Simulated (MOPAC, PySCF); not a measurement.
Y4O6, neutral singlet in the gas phase. The multiplicity was assumed; other spin states weren't computed. In the def2 sets core potentials replace the inner electrons of Y.

Z-matrix (Å, degrees):
```
Y
O 1 2.0625
O 1 2.0625 2 102.98
O 1 2.0625 2 102.98 3 106.84
Y 4 2.0625 1 121.27 2 -53.42
O 5 2.0625 4 102.98 1 53.42
O 5 2.0625 4 102.98 1 -53.42
Y 7 2.0625 5 121.27 4 53.42
Y 6 2.0625 5 121.26 4 -53.42
O 9 2.0625 6 102.98 5 -53.42
```
Charge 0, spin multiplicity 1.

All levels are single points at this geometry (B3LYP-D3(BJ)/def2-SVP); Pople sets use spherical d functions. Orbital energies aren't observables, and empty levels follow the basis.

B3LYP-D3(BJ)/def2-SVP in PySCF gives gap (eV) = 4.28.

**Question.** Estimate the gap (eV) from each of these levels: PBE-D3(BJ)/def2-SVP in PySCF; ωB97X-D3(BJ)/def2-SVP in PySCF; B3LYP/6-31G* (LANL2DZ on Y) in PySCF; PBE/6-31G* (LANL2DZ on Y) in PySCF; HF/6-31G* (LANL2DZ on Y) in PySCF; PM6 in MOPAC; PM7 in MOPAC.

**Answer.** 
| level | gap (eV) |
|---|---|
| PBE-D3(BJ)/def2-SVP in PySCF | 2.83 |
| ωB97X-D3(BJ)/def2-SVP in PySCF | 8.52 |
| B3LYP/6-31G* (LANL2DZ on Y) in PySCF | 4.26 |
| PBE/6-31G* (LANL2DZ on Y) in PySCF | 2.81 |
| HF/6-31G* (LANL2DZ on Y) in PySCF | 9.77 |
| PM6 in MOPAC | 8.82 |
| PM7 in MOPAC | 8.66 |
